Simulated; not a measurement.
The numbers below are computed, except where a source is named.
Species: neutral neon. Configuration: [He] 2p6 3s2 (not the ground configuration). Code: a radial shooting solver on a logarithmic mesh with Libxc functionals. Model: non-relativistic Kohn-Sham, AM05, spin-polarised, spherical densities, point nucleus.

Unscreened Slater integrals over Kohn-Sham orbitals (cm^-1). They are taken over the spin-up orbitals. Empty in this configuration: 2s.

F0(3s,3s): 57219
F0(3s,2p): 76346
G1(3s,2p): 4472.4
F0(3s,1s): 81634
G0(3s,1s): 1524.0
F0(3s,2s): 76219
G0(3s,2s): 3456.6
F0(2p,2p): 244140
F2(2p,2p): 110950
F0(2p,1s): 347880
G1(2p,1s): 41990
F0(2p,2s): 239410
G1(2p,2s): 144630
F0(1s,1s): 1303800
F0(1s,2s): 335990
G0(1s,2s): 25766
F0(2s,2s): 237100

The run behind this took 0.08 s (wall time) on one thread (processor not recorded).
